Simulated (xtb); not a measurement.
xtb job for Ga2(mu-F)2(F)4 (F₆Ga₂), SMILES [F][Ga]([F])[F].[F][Ga]([F])[F] (of the two monomers; the molecule is their bridged dimer), neutral, multiplicity 1, GFN2-xTB. 

```
$ xtb mol.xyz --gfn 2 --sp --chrg 0 --uhf 0 --json
$ cat mol.xyz
8

Ga    -0.00000000    -0.00000000     1.49358376
Ga    -0.00000000     0.00000000    -1.49358335
F     -1.22373952    -0.00960074     0.00013341
F     -0.02189628     1.53786109     2.25136112
F      0.02189628    -1.53786108     2.25136111
F      1.22373952     0.00960074     0.00013341
F      0.01425482     1.53805049    -2.25149524
F     -0.01425482    -1.53805050    -2.25149523
```

Program output:

```
[banner left out]
          |                Calculation Setup                |
           -------------------------------------------------



molecular fragmentation (1/2 indicates fragments):
11111112
# atoms in fragment 1/2:     7     1
 fragment masses (1/2) :      234.44       19.00
CMA distance (Bohr)    :   5.570
constraining FC (au)   :  0.0500

           -------------------------------------------------
          |                 G F N 2 - x T B                 |
           -------------------------------------------------

        Reference                      10.1021/acs.jctc.8b01176
      * Hamiltonian:
        H0-scaling (s, p, d)           1.850000    2.230000    2.230000
        zeta-weighting                 0.500000
      * Dispersion:
        s8                             2.700000
        a1                             0.520000
        a2                             5.000000
        s9                             5.000000
      * Repulsion:
        kExp                           1.500000    1.000000
        rExp                           1.000000
      * Coulomb:
        alpha                          2.000000
        third order                    shell-resolved
        anisotropic                    true
        a3                             3.000000
        a5                             4.000000
        cn-shift                       1.200000
        cn-exp                         4.000000
        max-rad                        5.000000


          ...................................................
          :                      SETUP                      :
          :.................................................:
          :  # basis functions                  44          :
          :  # atomic orbitals                  42          :
          :  # shells                           18          :
          :  # electrons                        48          :
          :  max. iterations                   250          :
          :  Hamiltonian                  GFN2-xTB          :
          :  restarted?                      false          :
          :  GBSA solvation                  false          :
          :  PC potential                    false          :
          :  electronic temp.          300.0000000     K    :
          :  accuracy                    1.0000000          :
          :  -> integral cutoff          0.2500000E+02      :
          :  -> integral neglect         0.1000000E-07      :
          :  -> SCF convergence          0.1000000E-05 Eh   :
          :  -> wf. convergence          0.1000000E-03 e    :
          :  Broyden damping             0.4000000          :
          :  net charge                          0          :
          :  unpaired electrons                  0          :
          ...................................................

 iter      E             dE          RMSdq      gap      omega  full diag
   1    -31.0188839 -0.310189E+02  0.194E+01    6.27       0.0  T
   2    -31.1473860 -0.128502E+00  0.144E+01    4.92       1.0  T
   3    -31.1463232  0.106281E-02  0.328E+00    5.53       1.0  T
   4    -31.1521720 -0.584886E-02  0.106E+00    5.13       1.0  T
   5    -31.1525218 -0.349745E-03  0.565E-01    5.24       1.0  T
   6    -31.1525632 -0.413947E-04  0.125E-01    5.20       1.0  T
   7    -31.1525889 -0.257108E-04  0.461E-02    5.22       1.0  T
   8    -31.1525909 -0.199521E-05  0.797E-03    5.21       4.4  T
   9    -31.1525911 -0.184466E-06  0.295E-03    5.22      12.0  T
  10    -31.1525911 -0.142137E-07  0.531E-04    5.22      66.6  T
  11    -31.1525911 -0.205915E-10  0.495E-04    5.22      71.5  T

   *** convergence criteria satisfied after 11 iterations ***

         #    Occupation            Energy/Eh            Energy/eV
      -------------------------------------------------------------
         1        2.0000           -0.9102146             -24.7682
       ...           ...                  ...                  ...
        18        2.0000           -0.5682335             -15.4624
        19        2.0000           -0.5678463             -15.4519
        20        2.0000           -0.5668322             -15.4243
        21        2.0000           -0.5661687             -15.4062
        22        2.0000           -0.5657015             -15.3935
        23        2.0000           -0.5618731             -15.2893
        24        2.0000           -0.5607300             -15.2582 (HOMO)
        25                         -0.3690449             -10.0422 (LUMO)
        26                         -0.3631592              -9.8821
        27                         -0.1293861              -3.5208
        28                         -0.1254066              -3.4125
        29                         -0.0637053              -1.7335
       ...                                ...                  ...
        42                          1.4032661              38.1848
      -------------------------------------------------------------
                  HL-Gap            0.1916851 Eh            5.2160 eV
             Fermi-level           -0.4648874 Eh          -12.6502 eV

 SCC (total)                   0 d,  0 h,  0 min,  0.016 sec
 SCC setup                      ...        0 min,  0.000 sec (  1.546%)
 Dispersion                     ...        0 min,  0.000 sec (  0.387%)
 classical contributions        ...        0 min,  0.000 sec (  0.215%)
 integral evaluation            ...        0 min,  0.003 sec ( 17.049%)
 iterations                     ...        0 min,  0.008 sec ( 49.500%)
 molecular gradient             ...        0 min,  0.005 sec ( 30.195%)
 printout                       ...        0 min,  0.000 sec (  0.984%)

         :::::::::::::::::::::::::::::::::::::::::::::::::::::
         ::                     SUMMARY                     ::
         :::::::::::::::::::::::::::::::::::::::::::::::::::::
         :: total energy             -31.132126029970 Eh    ::
         :: gradient norm              0.000106529352 Eh/a0 ::
         :: HOMO-LUMO gap              5.216016366428 eV    ::
         ::.................................................::
         :: SCC energy               -31.152587528392 Eh    ::
         :: -> isotropic ES            0.125720906461 Eh    ::
         :: -> anisotropic ES          0.001807412950 Eh    ::
         :: -> anisotropic XC         -0.004657340602 Eh    ::
         :: -> dispersion             -0.005216265830 Eh    ::
         :: repulsion energy           0.020461498422 Eh    ::
         :: add. restraining           0.000000000000 Eh    ::
         :: total charge               0.000000000000 e     ::
         :::::::::::::::::::::::::::::::::::::::::::::::::::::

           -------------------------------------------------
          |                Property Printout                |
           -------------------------------------------------

    * Orbital Energies and Occupations

         #    Occupation            Energy/Eh            Energy/eV
      -------------------------------------------------------------
         1        2.0000           -0.9102146             -24.7682
       ...           ...                  ...                  ...
        12        2.0000           -0.5953134             -16.1993
        13        2.0000           -0.5838579             -15.8876
        14        2.0000           -0.5827379             -15.8571
        15        2.0000           -0.5731178             -15.5953
        16        2.0000           -0.5703740             -15.5207
        17        2.0000           -0.5700655             -15.5123
        18        2.0000           -0.5682335             -15.4624
        19        2.0000           -0.5678463             -15.4519
        20        2.0000           -0.5668322             -15.4243
        21        2.0000           -0.5661687             -15.4062
        22        2.0000           -0.5657015             -15.3935
        23        2.0000           -0.5618731             -15.2893
        24        2.0000           -0.5607300             -15.2582 (HOMO)
        25                         -0.3690449             -10.0422 (LUMO)
        26                         -0.3631592              -9.8821
        27                         -0.1293861              -3.5208
        28                         -0.1254066              -3.4125
        29                         -0.0637053              -1.7335
        30                         -0.0635697              -1.7298
        31                          0.0032113               0.0874
        32                          0.0051985               0.1415
        33                          0.0398791               1.0852
        34                          0.0793680               2.1597
        35                          0.2021421               5.5006
       ...                                ...                  ...
        42                          1.4032661              38.1848
      -------------------------------------------------------------
                  HL-Gap            0.1916851 Eh            5.2160 eV
             Fermi-level           -0.4648874 Eh          -12.6502 eV

     #   Z          covCN         q      C6AA      α(0)
     1  31 Ga       3.227     0.426   208.031    32.345
     2  31 Ga       3.226     0.427   208.029    32.345
     3   9 F        1.349    -0.148    10.704     3.866
     4   9 F        0.694    -0.139    10.639     3.851
     5   9 F        0.694    -0.139    10.639     3.851
     6   9 F        1.349    -0.148    10.704     3.866
     7   9 F        0.694    -0.139    10.639     3.851
     8   9 F        0.694    -0.139    10.639     3.851

 Mol. C6AA /au·bohr⁶  :       2181.843307
 Mol. C8AA /au·bohr⁸  :     142477.677241
 Mol. α(0) /au        :         87.826429


Wiberg/Mayer (AO) data.
largest (>0.10) Wiberg bond orders for each atom

 ---------------------------------------------------------------------------
     #   Z sym  total        # sym  WBO       # sym  WBO       # sym  WBO
 ---------------------------------------------------------------------------
     1  31 Ga   3.566 --     5 F    1.198     4 F    1.198     3 F    0.583
                             6 F    0.583
     2  31 Ga   3.566 --     7 F    1.198     8 F    1.198     6 F    0.583
                             3 F    0.583
     3   9 F    1.452 --     1 Ga   0.583     2 Ga   0.583
     4   9 F    1.415 --     1 Ga   1.198     5 F    0.109
     5   9 F    1.415 --     1 Ga   1.198     4 F    0.109
     6   9 F    1.452 --     1 Ga   0.583     2 Ga   0.583
     7   9 F    1.415 --     2 Ga   1.198     8 F    0.109
     8   9 F    1.415 --     2 Ga   1.198     7 F    0.109
 ---------------------------------------------------------------------------

Topologies differ in total number of bonds
Writing topology from bond orders to xtbtopo.mol

molecular dipole:
                 x           y           z       tot (Debye)
 q only:        0.000      -0.000      -0.000
   full:        0.000      -0.000      -0.000       0.001
molecular quadrupole (traceless):
                xx          xy          yy          xz          yz          zz
 q only:        2.406      -0.001      -2.269       0.000      -0.000      -0.138
  q+dip:        7.145       0.001      -0.315       0.000      -0.000      -6.830
   full:        9.104       0.005      -6.342       0.000      -0.000      -2.762


           -------------------------------------------------
          | TOTAL ENERGY              -31.132126029970 Eh   |
          | GRADIENT NORM               0.000106529352 Eh/α |
          | HOMO-LUMO GAP               5.216016366428 eV   |
           -------------------------------------------------

------------------------------------------------------------------------
Note: The following floating-point exceptions are signalling: IEEE_DENORMAL
normal termination of xtb
------------------------------------------------------------------------
 total:
 SCF:
```

The run converged.

Cost: about 0.08 core-seconds (a rough figure).
